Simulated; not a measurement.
Species: Th55+. Configuration: [Ar] 3d10 4s2 4p5.

All-electron calculation, Dirac Kohn-Sham, relativistic LDA (MacDonald-Vosko exchange, VWN5 correlation), spin-unpolarised, spherical densities, finite nucleus; open shells fill j = l - 1/2 first; Fermi nuclear charge, rms radius 5.7848 fm. Program: a radial shooting solver on a logarithmic mesh with Libxc functionals.

Energy parts (eV):
| part | energy |
|---|---|
| total | -655705.73 |
| kinetic | 801764.58 |
| electron-nucleus | -1569127.85 |
| Hartree | 118756.66 |
| exchange-correlation | -7099.12 |

Orbitals (lengths in bohr, moments of r in powers of bohr; r(max) is where P^2 peaks; r(90%) holds 90 % of the orbital's charge):
1s1/2: occ. 2; eigenvalue (eV) -111887.6; r(max) 0.008504; <r> 0.01418; r(90%) 0.0262
2s1/2: occ. 2; eigenvalue (eV) -23232.63; r(max) 0.05044; <r> 0.05868; r(90%) 0.0926
2p1/2: occ. 2; eigenvalue (eV) -22532.72; r(max) 0.03619; <r> 0.04763; r(90%) 0.0804
2p3/2: occ. 4; eigenvalue (eV) -19145.82; r(max) 0.04480; <r> 0.05748; r(90%) 0.0934
3s1/2: occ. 2; eigenvalue (eV) -7979.613; r(max) 0.1411; <r> 0.1505; r(90%) 0.222
3p1/2: occ. 2; eigenvalue (eV) -7667.369; r(max) 0.1306; <r> 0.1413; r(90%) 0.213
3p3/2: occ. 4; eigenvalue (eV) -6862.081; r(max) 0.1472; <r> 0.1580; r(90%) 0.236
3d3/2: occ. 4; eigenvalue (eV) -6372.686; r(max) 0.1129; <r> 0.1360; r(90%) 0.210
3d5/2: occ. 6; eigenvalue (eV) -6203.990; r(max) 0.1174; <r> 0.1410; r(90%) 0.217
4s1/2: occ. 2; eigenvalue (eV) -3823.460; r(max) 0.2979; <r> 0.3005; r(90%) 0.426
4p1/2: occ. 2; eigenvalue (eV) -3684.980; r(max) 0.2918; <r> 0.2951; r(90%) 0.423
4p3/2: occ. 3; eigenvalue (eV) -3411.971; r(max) 0.3178; <r> 0.3192; r(90%) 0.455
4d3/2: occ. 0; eigenvalue (eV) -3200.512; r(max) 0.2992; <r> 0.3047; r(90%) 0.444
4d5/2: occ. 0; eigenvalue (eV) -3143.005; r(max) 0.3062; <r> 0.3113; r(90%) 0.452
5s1/2: occ. 0; eigenvalue (eV) -2234.433; r(max) 0.5255; <r> 0.5064; r(90%) 0.703

The highest occupied level is 4p3/2 at -3412.0 eV. Summed over all electrons, <r^2> = 1.218 bohr^2, which gives a Langevin (diamagnetic) susceptibility term of -0.965 x 10^-6 cm^3/mol. For comparison, the ionisation energy in NIST's Atomic Spectra Database is 3445 eV (theoretical). In exact Kohn-Sham theory the highest level is minus the ionisation energy, but local and semilocal functionals leave it too shallow, through self-interaction and a potential that decays too fast; potentials with the right tail come closer.

Beside tabulated values, note that spin-unpolarised runs miss the spin-polarisation part of the exchange energy of open shells.

Time and hardware: the calculation behind this took 0.1 s on one thread (processor not recorded).
